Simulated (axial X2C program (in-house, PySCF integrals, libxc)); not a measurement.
# BeAt⁻: cheaper levels and CCSD(T), 2c

All values were computed with an in-house relativistic program for diatomic molecules. Two-component (2c) means X2C with spin–orbit coupling and atomic mean-field two-electron Coulomb and Gaunt terms. Basis: At dyall-acv3z [13s15p11d6f1g], Be dyall-av3z [9s9p4d2f] (cores contracted in-house); Gaussian nuclei, density fitting, unrestricted open shells. Masses: At 209.987 u, Be 9.012 u.

State: Ω = 0 (closed shell); fragments At- + Be.

```tsv
level	Re (Å)	ωe (cm⁻¹)	De (eV)
PBE0	2.614	268.7	0.838
HF	2.763	186.1	0.348
MP2	2.595	270.7	0.710
CCSD	2.652	238.6	0.590
PBE50	2.615	266.0	0.774
```

Correlated methods: 10 electrons correlated (number of frozen shells: At 5 s, 4 p, 3 d, 1 f; Be 1 s), 274 virtual spin orbitals or spinors in MP2, 90 natural virtuals in coupled cluster.

CCSD(T), same Hamiltonian and basis:

Re = 2.631 Å, ωe = 251.7 cm⁻¹, De = 0.66 eV; T1 = 0.015 (Lee–Taylor normalisation).

Question: Give the differences from CCSD(T) in the columns below.

Answer: 

```tsv
level	ΔRe (Å)	Δωe (cm⁻¹)	ΔDe (eV)
PBE0	-0.017	17.0	0.18
HF	0.132	-65.6	-0.31
MP2	-0.036	19.0	0.05
CCSD	0.021	-13.1	-0.07
PBE50	-0.016	14.3	0.11
```

Occupations by symmetry block were frozen at the best pattern of an incomplete PBE0 search. De is counted from the lowest determinant-based energies of the atoms at the same level, without counterpoise correction. Coupled cluster ran in a truncated set of natural virtual spinors; the MP2 energy of the rest was added. (T) has no such correction and the atoms are truncated less, which lowers De at CCSD(T) by a hundredth of an eV or more. The highest occupied level of some functionals is positive through self-interaction error; at Hartree–Fock it is bound. With the outer-core shells frozen, correlated bond lengths of heavy atoms tend to come out a few hundredths of an ångström too long. Hartree–Fock gets electron affinities wrong, so its lowest charge split need not be the true one.

Timing: 5 timed runs behind this (inputs of 2 atoms) took 4.7 to 23 s of wall time each (median 6 s), on one thread of Arm Neoverse V2. The hosts were shared with other jobs, which can slow a run.
